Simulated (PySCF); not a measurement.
Ga(H)(F)2(HOMe) (CH₅F₂GaO), SMILES CO.[F][GaH][F] (of its parts, which are bonded in the computed structure), neutral, multiplicity 1.

Geometry: PBE0-D3(BJ)/def2-SVP. The structure was generated by enumeration; whether it is a known compound was not checked.

Method: TDDFT-PBE/def2-SVPD in PySCF.

Vertical excitations. 

Computed excitation energies, oscillator strengths and character:
| state | energy (eV) | λ (nm) | f | main pairs |
|---|---|---|---|---|
| S1 | 7.11 | 174 | 0.044 | HOMO→LUMO 87 % |
| S2 | 7.29 | 170 | 0.020 | HOMO−1→LUMO 91 % |
| S3 | 7.36 | 168 | 0.009 | HOMO−2→LUMO 93 % |
| S4 | 7.52 | 165 | 0.005 | HOMO−3→LUMO 90 % |
| S5 | 7.64 | 162 | 0.044 | HOMO→LUMO+1 47 %, HOMO−1→LUMO+1 42 % |
| S6 | 7.65 | 162 | 0.028 | HOMO−1→LUMO+1 56 %, HOMO→LUMO+1 30 % |
| S7 | 7.85 | 158 | 0.010 | HOMO−2→LUMO+1 82 % |
| S8 | 7.92 | 156 | 0.020 | HOMO→LUMO+2 85 % |
| S9 | 7.99 | 155 | 0.028 | HOMO−4→LUMO 92 % |
| S10 | 8.09 | 153 | 0.007 | HOMO−3→LUMO+1 67 % |
| T1 | 6.66 | 186 | 0 | HOMO→LUMO 89 % |
| T2 | 7.00 | 177 | 0 | HOMO−1→LUMO 95 % |
| T3 | 7.08 | 175 | 0 | HOMO→LUMO+1 88 % |
| T4 | 7.22 | 172 | 0 | HOMO−2→LUMO 96 % |
Triplets are in the Tamm–Dancoff approximation, which puts them higher than full response would, so one can lie above its singlet here.
